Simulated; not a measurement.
Born–Oppenheimer molecular dynamics of ClFGeH$_{2}$ (5 atoms, charge 0, multiplicity 1). It starts at the highest image of a converged band. Of that band: Neighbouring images differ by up to 1.7 eV, so the band resolves the path poorly. A vibrational analysis at the climbing image gives one clearly imaginary mode, 1354i cm⁻¹: a first-order saddle point.

Computed with RKS B3LYP-D4/def2-TZVP.

```json
{"ensemble": "NVE (velocity Verlet)", "time step": "0.5 fs", "steps asked": "200", "starting velocities drawn for": "100 K", "seed": "11854"}
```

First frame:

```xyz
5
Properties=species:S:1:pos:R:3
Ge -0.268 0.057 0.344
H 0.983 -0.053 1.398
F 1.771 -0.039 0.366
H -0.556 1.194 -0.672
Cl -0.930 -1.706 -0.729
```

Task: What does the run give?

Result: All steps were run.

```yaml
steps_done: 200
time_covered: 100 fs
mean_temperature_over_the_second_half: 2124 K
spread_of_the_potential_energy_over_the_second_half: 17.7 meV per atom
mean_potential_energy_of_the_second_half_above_the_start: -157.1 meV per atom
```

The conserved energy stayed within 0.57 meV per atom of its start (net change 0.14 meV per atom), so the integration is sound. The kinetic energy rose, since the run started high on the potential surface and went downhill. It ends in pieces (ClGeH + FH), so much of that is their flight and rotation, not heat. A run of 0.1 ps of so small a system gives no equilibrium averages. The orbitals stay closed-shell, which can raise the energy where a bond breaks towards radicals; this wasn't checked here.

Task: What happens to the structure?

Result: Between its relaxed ends the band would form H2–F3 and break Ge1–H2, Ge1–F3. These pairs go: H2–F3 1.30 → 0.99 Å, Ge1–H2 1.64 → 3.62 Å, Ge1–F3 2.04 → 4.28 Å. In the last frame they stand as after the step (other bonds may differ from the relaxed reactants and products). It ends as ClGeH + FH. Pairs count as bonded within 1.25 times the sum of covalent radii (0.12 Å more for H–H). Another seed would give other details.

Task: How do temperature and energy run in time?

Result: 
| time (fs) | T (K) | potential energy less start (eV) | conserved less start (meV/atom) |
| --- | --- | --- | --- |
| 0.0 | 100 | 0.000 | 0.00 |
| 5.0 | 208 | -0.042 | 0.04 |
| 10.0 | 990 | -0.346 | -0.18 |
| 15.0 | 1556 | -0.565 | -0.06 |
| 20.0 | 2090 | -0.771 | 0.06 |
| 25.0 | 1984 | -0.730 | 0.15 |
| 30.0 | 2264 | -0.840 | -0.12 |
| 35.0 | 2278 | -0.846 | -0.24 |
| 40.0 | 2419 | -0.901 | -0.35 |
| 45.0 | 2567 | -0.958 | -0.28 |
| 50.0 | 2326 | -0.862 | 0.15 |
| 55.0 | 2499 | -0.929 | 0.16 |
| 60.0 | 2253 | -0.835 | -0.06 |
| 65.0 | 2250 | -0.836 | -0.47 |
| 70.0 | 2095 | -0.776 | -0.54 |
| 75.0 | 1791 | -0.655 | 0.12 |
| 80.0 | 1775 | -0.648 | 0.31 |
| 85.0 | 1974 | -0.727 | -0.08 |
| 90.0 | 2222 | -0.825 | -0.50 |
| 95.0 | 2232 | -0.829 | -0.44 |
| 100.0 | 2015 | -0.742 | 0.14 |

Time of the run: 3.4 min on 4 threads of Arm Neoverse V2, on a shared host, peak memory 0.25 GiB.
